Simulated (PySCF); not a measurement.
Give a GFN2-xTB geometry of `C=C(C)c1c(F)c1=O`.

Z-matrix in Å and degrees, rows numbered from 1:
```
C 
C   1  1.3352
C   2  1.4989  1  124.13
C   2  1.4346  1  119.50  3  -179.90
C   4  1.3556  2  147.28  1  -177.00
F   5  1.3235  4  143.13  2     0.40
C   5  1.4203  4   63.13  2   179.90
O   7  1.1908  4  151.70  5  -179.75
H   1  1.0763  2  121.19  3   179.84
H   1  1.0763  2  121.60  3    -0.46
H   3  1.0892  2  110.06  1  -119.54
H   3  1.0889  2  110.18  1   121.83
H   3  1.0859  2  110.85  1     1.05
```

The 6 C–C bonds span 1.335 Å (C1=C2, drawn double) to 1.499 Å (C2–C3, drawn single), a spread of 0.164 Å. Of the pairs four or more bonds apart, H10···H13 is among the closest relative to their van der Waals radii: 2.44 Å, 102 % of the sum of Bondi's values. The 3-membered ring C4–C5–C7 has internal angles of 56.3° to 63.1°.

The geometry is computed with GFN2-xTB (gas phase).

Point group: near Cs, missed by 0.15 Å at most; the miss may be what the optimiser left on a soft mode. Stationary, but not proved a minimum. One conformer, not necessarily the lowest (C1–C2–C4–C5 -177°).

Timing: the PBE0/pcSseg-1 NMR shielding run behind this (13 atoms in its input) took 21 s of wall time on one thread of Intel Xeon Platinum 8488C, with a peak memory of 0.72 GiB. The host was shared with other jobs, which can slow a run.
